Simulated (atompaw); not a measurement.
PBEsol PAW (atompaw) dataset for Hf (Z = 72), scalar-relativistic all-electron reference.

atompaw 4.2.0.5 was run on this input:

```
Hf 72
GGA-PBESOL scalarrelativistic loggrid 2001 logderivrange -7 5 301
6 6 5 4 0 0
6 1 0
5 2 2
0 0 0
c
c
c
c
v
v
c
c
c
v
v
c
c
v
c
2
2.55 2.15 1.65 2.55
n
n
y
2.3
n
custom rrkj gramschmidtortho sinc
3 0 troulliermartins
1.30
2.55
1.50
2.55
2.55
2.55
PWSCFOUT
UPFDX 0.0125d0 UPFXMIN -7.d0 UPFZMESH 72.d0
END
```

Command:

```bash
atompaw < Hf.input > Hf.log
```

Resulting log (summary file):

```
[... start of the log left out ...]
   Valence                  :     -686.54702457055794

 PAW parameters:
       lmax =            2
         rc =    2.5506299987329903
        irc =         1496
   rc_shape =    2.1506211993138438
    rc_vloc =    1.6594181567710451
    rc_core =    2.5506299987329903
   Vloc: Norm-conserving Troullier-Martins with l= 3;e=   0.0000E+00
   Projector type: RRKJ pseudization + Gram-Schmidt ortho.
   Sinc^2 compensation charge shape zeroed at   2.1506E+00

 Number of basis functions     6
 No.   n  nodes  l      Energy         Cp coeff         Occ
  1    5    4    0   -0.4927444E+01  0.1000000E+01  0.2000000E+01
  2    6    5    0   -0.3771232E+00  0.1183071E+01  0.2000000E+01
  3    5    3    1   -0.2615797E+01  0.1000000E+01  0.6000000E+01
  4    6    4    1   -0.1006957E+00  0.6461150E+00  0.0000000E+00
  5    5    2    2   -0.1995041E+00  0.1000000E+01  0.2000000E+01
  6  999    3    2    0.2300000E+01  0.2841492E+00  0.0000000E+00

 Eigenvalues of overlap operator (in the basis of projectors):
    1       -5.81954448E+01
    2       -1.14887802E+01
    3       -4.01074316E+00
    4        1.14123320E+00
    5        1.39178721E+02
    6        7.57080428E+05

The overlap operator has at least one negative eigenvalue!
It might be not positive definite...
Program is stopping.
This probably means that your projectors are too similar
or that your PAW basis is incomplete.
Advice: try to change your input parameters (f.i. : reference energies).
```

The run stopped because the overlap operator built from these waves and projectors is not positive definite.

The run took about 15 s on one core of a shared server CPU.
